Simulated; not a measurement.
At43+, configuration [Kr] 4d6.

Method: scalar-relativistic Kohn-Sham, exchange-only LDA, spin-polarised, spherical densities, point nucleus; open shells are filled with parallel spins first (spin-orbit coupling, left out, can overturn this in heavy ions); computed with a radial shooting solver on a logarithmic mesh with Libxc functionals.

Energy parts (eV):
total: -589299.74
kinetic: 678270.95
electron-nucleus: -1390294.16
Hartree: 131226.16
exchange: -8502.69

Orbitals (lengths in bohr, moments of r in powers of bohr; r(max) is where P^2 peaks):
orbital	occ.	eigenvalue (eV)	<r^2>	r(max)
1s up	1	-97854.22	0.0003252	0.009299
1s down	1	-97853.98	0.0003252	0.009299
2s up	1	-19370.83	0.004909	0.05434
2s down	1	-19365.62	0.004908	0.05433
2p up	3	-16772.84	0.004237	0.04557
2p down	3	-16768.35	0.004236	0.04556
3s up	1	-6187.168	0.03101	0.1528
3s down	1	-6183.568	0.03098	0.1528
3p up	3	-5447.586	0.03223	0.1535
3p down	3	-5443.739	0.03219	0.1535
3d up	5	-4742.397	0.02652	0.1249
3d down	5	-4737.564	0.02650	0.1249
4s up	1	-2738.158	0.1271	0.3287
4s down	1	-2726.042	0.1272	0.3285
4p up	3	-2470.116	0.1389	0.3427
4p down	3	-2458.198	0.1391	0.3427
4d up	5	-2192.981	0.1398	0.3377
4d down	1	-2181.020	0.1400	0.3376
5s up	0	-1527.630	0.3814	0.5980
5s down	0	-1521.447	0.3833	0.5991
5p up	0	-1408.426	0.4192	0.6282
5p down	0	-1402.750	0.4215	0.6295

The highest occupied level is 4d down at -2181.0 eV. Summed over all electrons, <r^2> = 2.484 bohr^2, which gives a Langevin (diamagnetic) susceptibility term of -1.97 x 10^-6 cm^3/mol. Spin moment in Bohr magnetons: 4. The density falls to 0.001 e/bohr^3 at r = 0.96 bohr. For comparison, the ionisation energy in NIST's Atomic Spectra Database is 2203 eV (theoretical). In exact Kohn-Sham theory the highest level is minus the ionisation energy, but local and semilocal functionals leave it too shallow, through self-interaction and a potential that decays too fast; potentials with the right tail come closer.

Timing: the run behind this took 0.21 s of wall time on one thread (processor not recorded).
